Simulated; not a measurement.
CH8FNSi, closed shell: a nudged elastic band.

in.yaml

```yaml
crystal:
  periodic: [false, false, false]
  atoms:
    - {symbol: Si, position_ang: [-0.896706, 0.052878, -0.377304]}
    - {symbol: N, position_ang: [-0.138527, -1.345524, 0.379082]}
    - {symbol: H, position_ang: [-1.650073, -0.324148, -1.608042]}
    - {symbol: H, position_ang: [-1.865841, 0.559166, 0.626666]}
    - {symbol: C, position_ang: [0.429586, 1.287816, -0.778739]}
    - {symbol: H, position_ang: [0.863751, -0.711474, 1.551708]}
    - {symbol: F, position_ang: [1.445209, -0.275837, 2.179849]}
    - {symbol: H, position_ang: [-0.776514, -1.987121, 0.833033]}
    - {symbol: H, position_ang: [0.475239, -1.885250, -0.219156]}
    - {symbol: H, position_ang: [0.983834, 1.549898, 0.125146]}
    - {symbol: H, position_ang: [1.135317, 0.883477, -1.509157]}
    - {symbol: H, position_ang: [-0.005275, 2.195919, -1.202985]}
basis:
  gaussian: {orbitals: def2-SVP}
hamiltonian: {xc: pbe0, dispersion: d4}
neb:
  images: 5
  climbing: true
  max_iterations: 30
  initial_path: idpp
  final_atoms:
    - {symbol: Si, position_ang: [-0.916587, 0.953445, 0.469196]}
    - {symbol: N, position_ang: [0.537252, -2.060267, -0.017577]}
    - {symbol: H, position_ang: [-1.903543, -0.005623, -0.084925]}
    - {symbol: H, position_ang: [-1.633069, 2.171537, 0.933765]}
    - {symbol: C, position_ang: [0.421022, 1.371467, -0.737255]}
    - {symbol: H, position_ang: [0.529700, -1.804562, 0.963062]}
    - {symbol: F, position_ang: [-0.285806, 0.285688, 1.793598]}
    - {symbol: H, position_ang: [-0.217168, -2.720589, -0.159734]}
    - {symbol: H, position_ang: [1.403272, -2.554227, -0.194599]}
    - {symbol: H, position_ang: [1.158043, 2.045573, -0.294844]}
    - {symbol: H, position_ang: [0.914766, 0.451855, -1.056675]}
```

Launched with

```bash
dft run in.yaml --threads 4 --pin off --events-out ev --progress --plain --max-ram 9574MiB
```

Output of the program:

```
Error: invalid value for `neb.final_atoms`: lists 11 atoms but crystal.atoms has 12 — the final endpoint must contain the same atoms in the same order
```

Hardware: 4 CPU threads of an Arm Neoverse V1, shared host. Wall time about 0.05 s.


The program refused the input. The final structure lists one atom fewer than the first.